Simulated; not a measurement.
Problem. The table gives one normalised radial function P(r) = r R(r) of Cf+ in [Rn] 5f10 7s1 (r in bohr). All-electron calculation, scalar-relativistic Kohn-Sham, r2SCAN, spin-unpolarised, spherical densities, finite nucleus; meta-GGA in the generalised Kohn-Sham scheme; Fermi nuclear charge, rms radius 5.84 fm (estimated from 0.836 A^(1/3) + 0.57 fm). Program: a radial shooting solver on a logarithmic mesh with Libxc functionals.

r	P
0.001328	0.0306
0.001558	0.0332
0.001828	0.0358
0.002146	0.0383
0.002518	0.0407
0.002955	0.0428
0.003468	0.0443
0.004069	0.0452
0.004775	0.0451
0.005604	0.0438
0.006524	0.0410
0.007656	0.0363
0.008984	0.0294
0.01054	0.0201
0.01237	0.0084
0.01452	-0.0056
0.01704	-0.0211
0.01999	-0.0370
0.02346	-0.0515
0.02754	-0.0624
0.03231	-0.0668
0.03762	-0.0624
0.04415	-0.0470
0.0518	-0.0204
0.06079	0.0148
0.07134	0.0522
0.08372	0.0822
0.09825	0.0934
0.1153	0.0771
0.1353	0.0316
0.1588	-0.0331
0.1848	-0.0929
0.2169	-0.1276
0.2545	-0.1117
0.2987	-0.0416
0.3505	0.0602
0.4114	0.1503
0.4827	0.1828
0.5665	0.1322
0.6648	0.0100
0.7801	-0.1382
0.9155	-0.2521
1.066	-0.2846
1.251	-0.2215
1.468	-0.0728
1.722	0.1233
2.021	0.3205
2.372	0.4795
2.784	0.5768
3.267	0.6021
3.833	0.5573
4.498	0.4577
5.237	0.3370
6.146	0.2125
7.212	0.1144
8.463	0.0516
9.932	0.0192
11.65	0.0057

Which n and l does it have? It may be an empty orbital.

Solution. n = 7, l = 0: the number of nodes gives n - l - 1 = 6, the rise at small r (about r^(l+1), flatter next to the nucleus through relativity) gives l, and the extent must fit the shell. The curve is that of 7s. 7s: eigenvalue -9.138 eV, 6 radial nodes at r = 0.0137, 0.0570, 0.147, 0.320, 0.672, 1.56 bohr, <r> = 3.65 bohr, 90 % of the charge inside 5.30 bohr.

Cost: the calculation behind this took 0.17 s (wall time) on one thread (processor not recorded).
